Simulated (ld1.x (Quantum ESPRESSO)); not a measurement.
PBEsol TM dataset for At, scalar-relativistic all-electron reference.

Input for ld1.x (Quantum ESPRESSO) 7.5:

```
&input
   title='At', zed=85., rel=1, dft='PBESOL', iswitch=3,
   config='[Xe] 4f14 5d10 6s1 6p6 6d-2',
   nld=3, rlderiv=2.55, eminld=-3.0, emaxld=5.0, deld=0.02
 /
 &inputp
   pseudotype=2, tm=.true., lloc=0,
   nlcc=.false.,
   file_pseudopw='At.UPF', file_wfcaegen='ae.wfc', file_wfcncgen='nc.wfc', file_beta='beta', file_chi='chi'
 /
3
6P  2  1   6.00   0.00  2.35  2.35  0.0
6D  3  2  -2.00   0.05  2.10  2.10  0.0
6S  1  0   1.00   0.00  1.60  1.60  0.0
 &test
   configts(1)='6s1 6p6'
 /
```

Command:

```bash
ld1.x < At.in > At.out
```

Output (shortened: banner, matrices, multipoles, cross overlaps and the repeated all-electron block are left out):

```
Program LD1 v.7.5
     --------------------------- All-electron run ----------------------------

     At
     scalar relativistic calculation

     atomic number is 85.00
     dft =PBESOL   lsd =0 sic =0 latt =0  beta=0.20 tr2=1.0E-14
     Exchange-correlation= PBESOL
                           (   1   4  10   8   0   0   0)
     mesh =1285 r(mesh) = 100.21809 a.u. xmin = -7.00 dx = 0.01250
     1 Ry =  13.60569312 eV, c = 137.03599908

     n l     nl                  e(Ry)          e(Ha)          e(eV)
     1 0     1S 1( 2.00)     -7049.5703     -3524.7852    -95914.2903
     2 0     2S 1( 2.00)     -1278.1268      -639.0634    -17389.8004
     2 1     2P 1( 6.00)     -1086.8082      -543.4041    -14786.7786
     3 0     3S 1( 2.00)      -311.9289      -155.9645     -4244.0093
     3 1     3P 1( 6.00)      -257.6751      -128.8375     -3505.8482
     4 0     4S 1( 2.00)       -73.5360       -36.7680     -1000.5083
     4 1     4P 1( 6.00)       -55.7739       -27.8869      -758.8423
     3 2     3D 1(10.00)      -204.9509      -102.4755     -2788.4995
     5 0     5S 1( 2.00)       -13.8332        -6.9166      -188.2099
     5 1     5P 1( 6.00)        -8.7053        -4.3526      -118.4412
     4 2     4D 1(10.00)       -36.0294       -18.0147      -490.2055
     4 3     4F 1(14.00)       -14.4237        -7.2118      -196.2440
     5 2     5D 1(10.00)        -3.0240        -1.5120       -41.1430
     6 0     6S 1( 1.00)        -1.4980        -0.7490       -20.3815
     6 1     6P 1( 6.00)        -0.5375        -0.2688        -7.3134

     final scf error:  8.8E-16 reached in  26 iterations

     Etot =  -45723.037546 Ry,  -22861.518773 Ha, -622093.617495 eV

     Ekin =   52268.298545 Ry,   26134.149273 Ha,  711146.430069 eV
     Encl = -114606.908509 Ry,  -57303.454254 Ha,-1559306.426945 eV
     Eh   =   17425.865119 Ry,    8712.932560 Ha,  237090.973215 eV
     Exc  =    -810.292701 Ry,    -405.146351 Ha,  -11024.593834 eV

     normalization and overlap integrals

     s(1S/1S) =  1.000000  <r> =   0.0153  <r2> =    0.0003  r(max) =   0.0093
     s(2S/2S) =  1.000000  <r> =   0.0643  <r2> =    0.0049  r(max) =   0.0541
     s(2P/2P) =  1.000000  <r> =   0.0588  <r2> =    0.0042  r(max) =   0.0454
     s(3S/3S) =  1.000000  <r> =   0.1659  <r2> =    0.0315  r(max) =   0.1526
     s(3P/3P) =  1.000000  <r> =   0.1685  <r2> =    0.0330  r(max) =   0.1545
     s(4S/4S) =  1.000000  <r> =   0.3633  <r2> =    0.1489  r(max) =   0.3438
     s(4P/4P) =  1.000000  <r> =   0.3885  <r2> =    0.1714  r(max) =   0.3614
     s(3D/3D) =  1.000000  <r> =   0.1528  <r2> =    0.0273  r(max) =   0.1249
     s(5S/5S) =  1.000000  <r> =   0.7881  <r2> =    0.6950  r(max) =   0.7370
     s(5P/5P) =  1.000000  <r> =   0.8945  <r2> =    0.9000  r(max) =   0.8145
     s(4D/4D) =  1.000000  <r> =   0.4065  <r2> =    0.1905  r(max) =   0.3706
     s(4F/4F) =  1.000000  <r> =   0.4178  <r2> =    0.2071  r(max) =   0.3270
     s(5D/5D) =  1.000000  <r> =   1.1196  <r2> =    1.4387  r(max) =   0.9703
     s(6S/6S) =  1.000000  <r> =   1.9342  <r2> =    4.2139  r(max) =   1.7029
     s(6P/6P) =  1.000000  <r> =   2.5743  <r2> =    7.5954  r(max) =   2.1594

     ------------------------ End of All-electron run ------------------------

     --------------------- Generating NC pseudopotential ---------------------

      Generating local pot.: lloc=0, matching radius rcloc =   1.6000

      Wfc   6P  rcut= 2.357  Using Troullier-Martins method

      Wfc   6D  rcut= 2.080  Using Troullier-Martins method

     ------------------- End of pseudopotential generation -------------------

     Computing logarithmic derivative in   2.55645
     Message from routine run_pseudo:
     Warning: convergence not achieved
     Computing logarithmic derivative in   2.55645
     Computing the partial wave expansion
       no projector for channel:   0
     R is outside the sphere for l=    1 j= 0.00
     R is outside the sphere for l=    2 j= 0.00

     ---------------------- Testing the pseudopotential ----------------------

     At
     scalar relativistic calculation

     atomic number is 85.00   valence charge is  7.00
     dft =PBESOL   lsd =0 sic =0 latt =0  beta=0.20 tr2=1.0E-14
     mesh =1285 r(mesh) = 100.21809 xmin = -7.00 dx = 0.01250

     n l     nl             e AE (Ry)        e PS (Ry)    De AE-PS (Ry)
     1 0     6S   1( 1.00)       -1.49801       -1.49802        0.00001
     2 1     6P   1( 6.00)       -0.53752       -0.53752        0.00000

     eps = 1.1E-10  iter =201

     Etot =  -45723.037546 Ry,  -22861.518773 Ha, -622093.617495 eV
     Etotps =   -21.279786 Ry,     -10.639893 Ha,    -289.526232 eV

     Ekin =       6.085879 Ry,       3.042940 Ha,      82.802606 eV
     Encl =     -42.454021 Ry,     -21.227010 Ha,    -577.616377 eV
     Ehrt =      17.770457 Ry,       8.885228 Ha,     241.779379 eV
     Ecxc =      -4.040608 Ry,      -2.020304 Ha,     -54.975268 eV
     Epseu=       1.358507 Ry,       0.679253 Ha,      18.483427 eV

     ---------------------- End of pseudopotential test ----------------------
```

Note: ghost state, extra bound levels that the all-electron valence spectrum of the same l lacks: d at -135.0 eV. A true bound ghost makes a file unfit for plane-wave use.

Generation and configuration tests took about 4.1 s on one core of a shared server CPU.

Transferability test of the new file with ld1.x, input:

```
&input
   title='At', zed=85., rel=1, dft='PBESOL', iswitch=2,
   config='[Xe] 4f14 5d10 6s1 6p6 6d-2'
 /
 &test
   file_pseudo='At.UPF', nconf=8,
   configts(1)='6s1 6p6',
   configts(2)='6s2 6p5',
   configts(3)='6s2 6p4',
   configts(4)='6s2 6p3',
   configts(5)='6s2 6p1',
   configts(6)='6s2 6p4.5',
   configts(7)='6s2 6p2',
   configts(8)='6s2 6p5.3'
 /
```

```bash
ld1.x < At.test.in > At.test.out
```

Pseudopotential blocks of its output, shortened (energy terms left out; the distinct warnings before each block abridged to one line each):

```
     Warning: convergence not achieved
     ---------------------- Testing the pseudopotential ----------------------

     n l     nl             e AE (Ry)        e PS (Ry)    De AE-PS (Ry)
     1 0     6S   1( 1.00)       -1.49801       -1.49802        0.00001
     2 1     6P   1( 6.00)       -0.53752       -0.53752        0.00000

     eps = 1.1E-10  iter =201

     Etot =  -45723.037546 Ry,  -22861.518773 Ha, -622093.617495 eV
     Etotps =   -21.279786 Ry,     -10.639893 Ha,    -289.526232 eV

     ---------------------- End of pseudopotential test ----------------------

          Warning: convergence not achieved
     ---------------------- Testing the pseudopotential ----------------------

     n l     nl             e AE (Ry)        e PS (Ry)    De AE-PS (Ry)
     1 0     6S   1( 2.00)       -1.42844       -1.42920        0.00076
     2 1     6P   1( 5.00)       -0.49190       -0.49214        0.00025

     eps = 2.1E-11  iter =201

     Etot =  -45723.986015 Ry,  -22861.993007 Ha, -622106.522074 eV
     Etotps =   -22.228721 Ry,     -11.114360 Ha,    -302.437155 eV
     dEtot_ae =      -0.948469 Ry
     dEtot_ps =      -0.948935 Ry,   Delta E=       0.000466 Ry

     ---------------------- End of pseudopotential test ----------------------

          Warning: convergence not achieved
     ---------------------- Testing the pseudopotential ----------------------

     n l     nl             e AE (Ry)        e PS (Ry)    De AE-PS (Ry)
     1 0     6S   1( 2.00)       -2.05400       -2.05506        0.00106
     2 1     6P   1( 4.00)       -1.06659       -1.06733        0.00074

     eps = 5.1E-09  iter =201

     Etot =  -45723.212856 Ry,  -22861.606428 Ha, -622096.002715 eV
     Etotps =   -21.454720 Ry,     -10.727360 Ha,    -291.906343 eV
     dEtot_ae =      -0.175310 Ry
     dEtot_ps =      -0.174935 Ry,   Delta E=      -0.000375 Ry

     ---------------------- End of pseudopotential test ----------------------

          Warning: convergence not achieved
     ---------------------- Testing the pseudopotential ----------------------

     n l     nl             e AE (Ry)        e PS (Ry)    De AE-PS (Ry)
     1 0     6S   1( 2.00)       -2.74430       -2.74597        0.00167
     2 1     6P   1( 3.00)       -1.70040       -1.70210        0.00170

     eps = 5.0E-11  iter =201

     Etot =  -45721.834307 Ry,  -22860.917153 Ha, -622077.246595 eV
     Etotps =   -20.074298 Ry,     -10.037149 Ha,    -273.124737 eV
     dEtot_ae =       1.203239 Ry
     dEtot_ps =       1.205488 Ry,   Delta E=      -0.002249 Ry

     ---------------------- End of pseudopotential test ----------------------

          Warning: convergence not achieved
     ---------------------- Testing the pseudopotential ----------------------

     n l     nl             e AE (Ry)        e PS (Ry)    De AE-PS (Ry)
     1 0     6S   1( 2.00)       -4.26301       -4.26470        0.00169
     2 1     6P   1( 1.00)       -3.09449       -3.09702        0.00253

     eps = 9.8E-11  iter =201

     Etot =  -45717.065710 Ry,  -22858.532855 Ha, -622012.366529 eV
     Etotps =   -15.297986 Ry,      -7.648993 Ha,    -208.139699 eV
     dEtot_ae =       5.971836 Ry
     dEtot_ps =       5.981800 Ry,   Delta E=      -0.009964 Ry

     ---------------------- End of pseudopotential test ----------------------

          Warning: convergence not achieved
     ---------------------- Testing the pseudopotential ----------------------

     n l     nl             e AE (Ry)        e PS (Ry)    De AE-PS (Ry)
     1 0     6S   1( 2.00)       -1.73180       -1.73266        0.00087
     2 1     6P   1( 4.50)       -0.77069       -0.77113        0.00044

     eps = 1.1E-09  iter =201

     Etot =  -45723.671297 Ry,  -22861.835649 Ha, -622102.240129 eV
     Etotps =   -21.913679 Ry,     -10.956840 Ha,    -298.150794 eV
     dEtot_ae =      -0.633752 Ry
     dEtot_ps =      -0.633894 Ry,   Delta E=       0.000142 Ry

     ---------------------- End of pseudopotential test ----------------------

          Warning: convergence not achieved
     ---------------------- Testing the pseudopotential ----------------------

     n l     nl             e AE (Ry)        e PS (Ry)    De AE-PS (Ry)
     1 0     6S   1( 2.00)       -3.48403       -3.48631        0.00228
     2 1     6P   1( 2.00)       -2.37958       -2.38242        0.00285

     eps = 3.6E-10  iter =201

     Etot =  -45719.798698 Ry,  -22859.899349 Ha, -622049.550732 eV
     Etotps =   -18.035353 Ry,      -9.017677 Ha,    -245.383481 eV
     dEtot_ae =       3.238847 Ry
     dEtot_ps =       3.244432 Ry,   Delta E=      -0.005585 Ry

     ---------------------- End of pseudopotential test ----------------------

          Warning: convergence not achieved
     ---------------------- Testing the pseudopotential ----------------------

     n l     nl             e AE (Ry)        e PS (Ry)    De AE-PS (Ry)
     1 0     6S   1( 2.00)       -1.25717       -1.25789        0.00072
     2 1     6P   1( 5.30)       -0.33427       -0.33445        0.00018

     eps = 1.4E-10  iter =201

     Etot =  -45724.109688 Ry,  -22862.054844 Ha, -622108.204731 eV
     Etotps =   -22.352512 Ry,     -11.176256 Ha,    -304.121415 eV
     dEtot_ae =      -1.072142 Ry
     dEtot_ps =      -1.072726 Ry,   Delta E=       0.000584 Ry

     ---------------------- End of pseudopotential test ----------------------
```
